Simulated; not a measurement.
A set of 12 reactions (bond dissociation), with CCSD(T)/CBS values in kJ/mol:

| reaction | ΔE |
| --- | --- |
| `S[SiH](Cl)[SeH]` → `[SeH]`• + `S[SiH]Cl`• | 355.8 |
| `CC(C)[SiH2]O` → `C[CH]C`• + `O[SiH2]`• | 372.8 |
| `N[SiH2][SiH2]S` → `N[SiH2]`• + `[SiH2]S`• | 321.6 |
| `O[SiH](Cl)[SiH2][SiH3]` → `O[SiH]Cl`• + `[SiH2][SiH3]`• | 329.2 |
| `CO[Si](F)(F)C#N` → `C[O]`• + `N#C[Si](F)F`• | 559.4 |
| `F[SiH](F)S[SiH2]Cl` → Cl• + `F[SiH](F)S[SiH2]`• | 468.9 |
| `C[O][In]([OH])[F]` → `[OH][In][F]`• + `C[O]`• | 312.7 |
| `F[SiH](F)[SiH](F)F` → 2 `F[SiH]F`• | 343.1 |
| `CN[SiH](F)S` → `C[NH]`• + `F[SiH]S`• | 459.2 |
| `F[SiH](F)[SiH](F)F` → F• + `F[SiH][SiH](F)F`• | 659.1 |
| `[NH2][Sn]([F])([F])[Cl]` → F• + `[NH2][Sn]([F])[Cl]`• | 482.0 |
| `CCS(C)=O` → `[CH3]`• + `[CH2]S(C)=O`• | 404.4 |

Calculated with an electronic-structure code (gas phase, PBE0-D4/def2-TZVP geometries, no zero-point term in ΔE). CCSD(T)/CBS adds triple-zeta CCSD(T) − MP2 to the extrapolated MP2 energy (def2 sets, frozen cores). This one scheme is used for every species, atoms too. DFT in def2-TZVPP. B3LYP here is the variant with VWN-RPA as its local correlation; programs differ in this. Open shells (•) are unrestricted, without spin–orbit coupling. Spin–orbit coupling would lower the free atoms: a little for Cl, F. def2 core potentials past Kr. For In, Se, Sn outer-core shells are correlated without core-valence functions, so the limit isn't a true one: a few kJ/mol of doubt a bond, and 10 to 20 or more in all where bonds break to atoms. Scalar relativity is left out up to krypton. Each species was taken in one conformer, which may not be the lowest.

**Question.** Give the mean, mean absolute and largest difference (level minus CCSD(T)/CBS, kJ/mol) for: PBE-D4, r2SCAN-D4, B3LYP-D4, ωB97X-V, B2PLYP, PBE, r2SCAN, PBE0, HF/def2-TZVPP, MP2/def2-TZVPP, CCSD/def2-TZVPP, HF/def2-QZVPP, MP2/def2-QZVPP, CCSD/CBS(def2). (An estimate is asked.)

**Answer.** Computed: 
```json
{"level": "PBE-D4", "mean": "-27.9", "mean absolute": "27.9", "largest": "-53.6"}
{"level": "r2SCAN-D4", "mean": "-35.6", "mean absolute": "35.6", "largest": "-53.7"}
{"level": "B3LYP-D4", "mean": "-31.6", "mean absolute": "31.6", "largest": "-55.9"}
{"level": "ωB97X-V", "mean": "-7.8", "mean absolute": "8.4", "largest": "-24.1"}
{"level": "B2PLYP", "mean": "-26.2", "mean absolute": "26.2", "largest": "-35.5"}
{"level": "PBE", "mean": "-36.2", "mean absolute": "36.2", "largest": "-62.8"}
{"level": "r2SCAN", "mean": "-37.9", "mean absolute": "37.9", "largest": "-55.4"}
{"level": "PBE0", "mean": "-33.4", "mean absolute": "33.4", "largest": "-52.4"}
{"level": "HF/def2-TZVPP", "mean": "-126.7", "mean absolute": "126.7", "largest": "-166.1"}
{"level": "MP2/def2-TZVPP", "mean": "6.6", "mean absolute": "11.9", "largest": "20.4"}
{"level": "CCSD/def2-TZVPP", "mean": "-22.9", "mean absolute": "22.9", "largest": "-32.5"}
{"level": "HF/def2-QZVPP", "mean": "-126.6", "mean absolute": "126.6", "largest": "-163.4"}
{"level": "MP2/def2-QZVPP", "mean": "14.9", "mean absolute": "17.3", "largest": "29.7"}
{"level": "CCSD/CBS(def2)", "mean": "-8.4", "mean absolute": "8.4", "largest": "-11.5"}
```

The largest T1 diagnostic in the set is 0.022, for `[CH2]S(C)=O`• (customary mark 0.045).

CCSD(T)/CBS is a level of theory with its own doubt, and the functionals carry their triple-zeta basis error, so these figures describe this set and don't rank the functionals.

Wall times of runs on species here (2 to 15 atoms): PBE-D4/def2-TZVPP single point (30 runs), 0.45 to 3.9 s each on 2 to 4 threads; B3LYP-D4/def2-TZVPP single point (30 runs), 0.45 to 7 s each on 2 to 4 threads; wB97X-V/def2-TZVPP single point (30 runs), 1.1 to 15 s each on 2 to 4 threads; CCSD(T)/def2-QZVPP single point (5 runs), 3.8 to 11 s each on 2 threads, plus one NVIDIA H100 GPU for 3 of the runs; PBE0-D4/def2-TZVP relaxation (30 runs), 1.4 s to 2.3 min each on 2 to 4 threads; PBE0-D4/def2-TZVP vibrational analysis (28 runs), 3.1 s to 3.4 min each on 2 to 4 threads. They ran on various AMD EPYC, Arm Neoverse and Intel Xeon processors (where recorded). Some hosts and some GPUs were shared, so the times are rough. The program was a development build.
